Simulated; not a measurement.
Geometry (Å), basis def2-TZVPD:
```xyz
2

P      0.00000     0.00000    -0.51472
O      0.00000     0.00000     0.96510
```

Output of a run of the program:

```
WARN dft: RAYON_NUM_THREADS=1 ignored (pool sized by the plan → 1); use --threads N
Functional definition: CAM-B3LYP
integrals: 0.02 GiB planned
462 factors; their error is unknown
integrals: 0.05 GiB planned
122 factors; integrals over basis functions are off by at most 2.0e-4 eV
mean field: 0.19 GiB planned
mean field evaluation 1: about -11304.8064 eV, gradient 1.1e2 eV
mean field evaluation 2: about -11174.0388 eV, gradient 2.2e2 eV
mean field evaluation 4: about -11326.7690 eV, gradient 4.3e0 eV
mean field evaluation 8: about -11326.7895 eV, gradient 2.7e-2 eV
mean field evaluation 16: about -11326.8157 eV, gradient 2.0e-5 eV
mean field -11326.81570038 eV, -416.2527993974 hartree, gradient 2.0e-5 eV, S^2 0.000000; 0 other end points of the search recorded, 0 dependent functions left out
reference -11326.81578158 eV, -416.2528023815 hartree; 11, 11 occupied and 72, 72 virtual orbitals, 462 factors
Total energy: -11326.81578158 eV, -416.2528023815 hartree
```

### Question
Write an input that produces this run.

### Answer
This is not unique; one that fits is 
Input:
```yaml
crystal:
  periodic: [false, false, false]
  atoms:
    - {symbol: P, position_ang: [-0.00000000, -0.00000000, -0.51471894]}
    - {symbol: O, position_ang: [0.00000000, 0.00000000, 0.96509801]}
basis:
  gaussian:
    orbitals: def2-TZVPD
hamiltonian:
  xc: {name: CAM-B3LYP}
total_charge: 1
```
